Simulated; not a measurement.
Co2(CO)8 bridged (Co2C8O8). The state is a singlet with charge 0. Geometry r2SCAN-D4/def2-SVP, basis def2-TZVP.

Cartesian coordinates in Å:
```
C 0.4563 -1.5501 1.9302
C -2.1853 -0.5334 1.5466
C -0.8492 -2.3612 -0.1953
C -1.1375 0.0849 -0.9354
C 0.1984 2.5008 -1.0764
C 1.0504 0.0575 -2.2866
C 2.3570 0.8687 -0.1617
C 0.1555 0.8877 1.1680
Co -0.6371 -0.8163 0.7033
Co 0.6419 0.8118 -0.7044
O 1.1236 -2.0272 2.7300
O -3.1757 -0.4206 2.1121
O -1.0106 -3.3532 -0.7454
O -2.0295 0.1348 -1.6884
O -0.0252 3.5899 -1.3547
O 1.3162 -0.3901 -3.3072
O 3.4526 0.9360 0.1669
O 0.2981 1.5801 2.0983
```

| run | HOMO (eV) | LUMO (eV) |
| --- | --- | --- |
| A | -6.11 | -2.99 |
| B | -5.94 | -3.05 |
| C | -7.00 | -2.14 |
| D | -5.96 | -2.88 |

Single mean-field runs in def2-TZVP are fitted with def2-universal-jkfit. No other spin state of charge 0 was run.

Problem. The runs used B97M-V, PBE, PBE0, r2SCAN. Estimate which is which.

Solution. A r2SCAN (0 % exact exchange); B PBE (0 % exact exchange); C PBE0 (25 % exact exchange); D B97M-V (0 % exact exchange). Exact exchange lowers occupied and raises empty levels; among semilocal functionals meta-GGAs tend to open the gap a little, and such runs are hard to tell apart. The gap grows from 2.88 eV (PBE) to 4.87 eV (PBE0). The restricted singlet is unstable towards broken spin symmetry in Hartree–Fock (as tested in another run); at r2SCAN-D4/def2-TZVP, PBE-D4/def2-TZVP, PBE0-D4/def2-TZVP, B97M-V/def2-TZVP this wasn't settled.

Wall times with 18 atoms in the input: PBE0-D4/def2-TZVP single point, 6 s; PBE-D4/def2-TZVP single point, 6 s; r2SCAN-D4/def2-TZVP single point, 6.5 s; B97M-V/def2-TZVP single point, 8.5 s. They ran on one NVIDIA H100 GPU, with 2 threads of AMD EPYC 7R13. The times give a sense of scale, and aren't a controlled comparison. The hosts and some GPUs were shared, so the times are rough. The program was a development build.
